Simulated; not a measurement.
Reactions of `CC=[C](F)[ZnH]`.

Program: an electronic-structure code. Geometries: PBE0-D4/def2-TZVP. ΔE: electronic, gas phase. CCSD(T)/CBS is the MP2 limit (def2-TZVPP, def2-QZVPP) plus CCSD(T) − MP2 in def2-TZVPP, frozen cores. This one scheme is used for every species. Double bonds are as drawn, so ΔE can hold a change between cis and trans. For Br outer-core shells are correlated without core-valence functions, which leaves a few kJ/mol of doubt a bond. Scalar relativity is left out up to krypton. One conformer a species, not always the lowest.

Task: Order these by ΔE at CCSD(T)/CBS, lowest first. (Estimate.)
A. `C/C=[C](/F)[ZnH]` + H–F → `[F][ZnH]` + `C/C=C\F`
B. `C/C=[C](/F)[ZnH]` + `C[SiH2]O` → `C[SiH2][O][ZnH]` + `C/C=C\F`
C. `C/C=[C](/F)[ZnH]` + `BO` → `BO/C(F)=C/C` + `[ZnH2]`
D. `C/C=[C](/F)[ZnH]` + HBr → `[ZnH][Br]` + `C/C=C\F`

Result: D (-174.5 kJ/mol), A (-99.6 kJ/mol), B (-91.6 kJ/mol), C (+55.2 kJ/mol).

Largest T1 diagnostic: 0.018, for `[F][ZnH]`.

Wall times of runs on species here: CCSD(T)/def2-TZVPP single point (6 runs), 0.25 s to 4.3 min each. They ran on 2 to 4 threads of AMD EPYC 7R13 or Arm Neoverse V1 (where recorded). Some shared hosts; development build.
